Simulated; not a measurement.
Cost and result up the ladder for Pt(dmpe)Me2 (C₈H₂₂P₂Pt) (33 atoms). Total charge 0; singlet. Geometry: PBE-D4/def2-SVP.

Cartesian coordinates in Å:
```
Pt 0.4528 0.9597 0.6346
P -1.0685 0.6363 -1.0692
C -2.8513 0.7878 -0.6123
C -0.9740 1.6128 -2.6295
C -0.9247 -1.1371 -1.6656
C -0.6146 -2.0714 -0.4885
P 0.7329 -1.3302 0.5858
C 2.2878 -1.9513 -0.1928
C 0.6408 -2.3224 2.1357
H -3.5264 0.5491 -1.4602
H -3.0380 1.8247 -0.2695
H -3.0651 0.1101 0.2374
H -1.7383 1.3004 -3.3705
H 0.0380 1.4974 -3.0646
H -1.1178 2.6831 -2.3818
H -0.0899 -1.1470 -2.3994
H -1.8409 -1.4482 -2.2116
H -0.3358 -3.0912 -0.8300
H -1.5056 -2.1801 0.1670
H 2.3222 -3.0593 -0.2425
H 2.3753 -1.5289 -1.2131
H 3.1479 -1.5793 0.3986
H 0.7430 -3.4114 1.9500
H 1.4523 -1.9849 2.8104
H -0.3252 -2.1175 2.6372
C 1.8057 1.2075 2.2333
H 1.2783 0.9873 3.1898
H 2.1851 2.2482 2.2944
H 2.6864 0.5291 2.1745
C 0.2282 3.0536 0.6521
H 1.1591 3.5132 0.2506
H 0.1046 3.4157 1.6953
H -0.6243 3.4439 0.0545
```

The program on 6 threads of Intel Xeon on a shared host. Times are rough, and most runs start from the orbitals of an earlier one. PBE0-D4/def2-TZVP serves as the yardstick here, not as an exact answer. Differences are given only for rows in sets of like size (and for xTB, whose basis is part of the method), since another set adds its own error. Binding counts from free atoms at the same level (Pt triplet, P quartet, C triplet, H doublet; other spins of the atoms weren't run), without zero-point energy or a counterpoise term.

In the def2 sets Pt takes a core potential; there is no spin–orbit coupling. Correlated methods freeze 18 core orbitals; core or outer-core shells of Pt are correlated, in sets that lack core-valence functions. The rows differ in basis, and correlated rows in double-zeta sets carry the largest basis error.

Correlated methods converge slowly with the basis, most of all in double-zeta sets.

| level | functions | wall time | binding energy per atom (eV) | difference from PBE0-D4/def2-TZVP (eV) |
| --- | --- | --- | --- | --- |
| PBE-D4/def2-SVP | 290 | 4.5 s | 4.00 | – |
| PBE0-D4/def2-SVP | 290 | 8.5 s | 3.95 | – |
| MP2/def2-SVP | 290 | 9.5 s | 3.76 | – |
| PBE-D4/def2-TZVP (with forces) | 494 | 13 s | 3.99 | 0.05 |
| r2SCAN-D4/def2-TZVP | 494 | 15 s | 3.94 | 0.00 |
| BHLYP-D4/def2-TZVP | 494 | 21 s | 3.82 | -0.12 |
| PBE0-D4/def2-TZVP | 494 | 24 s | 3.94 | 0.00 |
| B97M-V/def2-TZVP | 494 | 28 s | 3.91 | -0.03 |
